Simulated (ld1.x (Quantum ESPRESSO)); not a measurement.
**Building the ultrasoft potential for Np (Z = 93) (PBE, scalar-relativistic).**

neptunium (Np), ultrasoft, made with ld1.x (Quantum ESPRESSO) 7.5 (PBE, scalar-relativistic). Core [Xe] 4f14 5d10, reference 5f4 6s2 6p6 6d1 7s2 7p0. Waves: 6s (bound): rcut 1.80, rcutus 2.50 bohr; 7s (bound): rcut 1.80, rcutus 2.50 bohr; 6p (bound): rcut 2.40, rcutus 3.25 bohr; 7p (bound, empty): rcut 2.40, rcutus 3.25 bohr; 6d (bound): rcut 3.05, rcutus 3.25 bohr; 6d channel at 1.15 Ry: rcut 3.05, rcutus 3.25 bohr; 5f (bound): rcut 1.20, rcutus 1.55 bohr; 5f channel at 0.85 Ry: rcut 1.20, rcutus 1.55 bohr. Local part: all-electron potential smoothed inside 3.20 bohr (lloc = -1). Core correction: a·sin(br)/r model core inside 0.80 bohr. Augmentation charge: PSQ, radius 1.00 bohr.

All-electron outer shells of the reference configuration (PBE, scalar-relativistic, ld1.x):

```csv
shell,level (eV),outermost node (bohr),outermost maximum (bohr)
5p,-217.36,0.40,0.69
5d,-104.66,0.42,0.78
6s,-49.96,0.76,1.32
6p,-23.99,0.87,1.58
7s,-4.30,1.71,3.42
5f,-4.27,0.43,1.02
6d,-2.26,1.05,2.35
7p,-1.14,2.17,4.92
```

(1) Estimate the cutoffs (Ry, on a coarse ladder) from which the occupation-weighted sum of valence levels, in a spherical-Bessel basis at the reference potential, stays within 10 and 1 mRy of its value at 400 Ry.

(2) What does a ghost test show?

(3) Is the overlap operator S = 1 + Σ q|β⟩⟨β| positive definite (Bessel basis up to 400 Ry)?

(4) Which valence shell sets the plane-wave cutoff?

## Answers

(1) 55 Ry and 90 Ry.

(2) No extra level below or beside the all-electron valence levels (s, p, d, f tested).

(3) Yes: its lowest eigenvalue is 0.06 (p channel).

(4) 5f: its level needs 80 Ry to come within 1 mRy, against 15 Ry for 7s.

Its largest configuration-test error is -14 meV (5f4 6s2 6p6 6d1 7s0 7p0). Test run stopped at test 3 of 7 (negative rho).

Cost: the calculation behind this needed 2.1 s of wall time on one thread (processor not recorded).
